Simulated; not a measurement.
Results of a calculation; reference values are marked as such.
Sb3+, configuration [Ar] 3d10 4s2 4p5.75 4d10 5s2 4f0.25 (fractional occupations, a model configuration). Code: a radial shooting solver on a logarithmic mesh with Libxc functionals. Model: Dirac Kohn-Sham, exchange-only B88, spin-unpolarised, spherical densities, finite nucleus; open shells fill j = l - 1/2 first; Fermi nuclear charge, rms radius 4.6802 fm.

Unscreened Slater integrals over Kohn-Sham orbitals (eV). Large and small components are both included. Empty in this configuration: 5p1/2.

\begin{tabular}{lr}
integral & value \\ \hline
F0(4f5/2,4f5/2) & 6.6074 \\
F2(4f5/2,4f5/2) & 3.1173 \\
F4(4f5/2,4f5/2) & 1.9659 \\
F0(4f5/2,5s1/2) & 8.2697 \\
G3(4f5/2,5s1/2) & 2.0824 \\
F0(4f5/2,4d5/2) & 9.0952 \\
F2(4f5/2,4d5/2) & 2.0177 \\
F4(4f5/2,4d5/2) & 0.96769 \\
G1(4f5/2,4d5/2) & 1.6492 \\
G3(4f5/2,4d5/2) & 0.94955 \\
G5(4f5/2,4d5/2) & 0.64943 \\
F0(4f5/2,4d3/2) & 9.1035 \\
F2(4f5/2,4d3/2) & 1.9943 \\
G1(4f5/2,4d3/2) & 1.6209 \\
G3(4f5/2,4d3/2) & 0.93348 \\
F0(4f5/2,5p1/2) & 7.9862 \\
G2(4f5/2,5p1/2) & 2.9010 \\
F0(5s1/2,5s1/2) & 12.196 \\
F0(5s1/2,4d5/2) & 14.792 \\
G2(5s1/2,4d5/2) & 2.0505 \\
F0(5s1/2,4d3/2) & 14.819 \\
G2(5s1/2,4d3/2) & 1.9860 \\
F0(5s1/2,5p1/2) & 11.343 \\
G1(5s1/2,5p1/2) & 7.6927 \\
F0(4d5/2,4d5/2) & 24.141 \\
F2(4d5/2,4d5/2) & 12.170 \\
F4(4d5/2,4d5/2) & 8.0405 \\
F0(4d5/2,4d3/2) & 24.284 \\
F2(4d5/2,4d3/2) & 12.239 \\
G2(4d5/2,4d3/2) & 12.229 \\
G4(4d5/2,4d3/2) & 8.0813 \\
F0(4d5/2,5p1/2) & 13.212 \\
G3(4d5/2,5p1/2) & 1.2610 \\
F0(4d3/2,4d3/2) & 24.431 \\
F2(4d3/2,4d3/2) & 12.313 \\
F0(4d3/2,5p1/2) & 13.232 \\
G1(4d3/2,5p1/2) & 1.3612 \\
F0(5p1/2,5p1/2) & 10.678 \\
\end{tabular}

The calculation behind this took 0.13 s on one thread (processor not recorded).
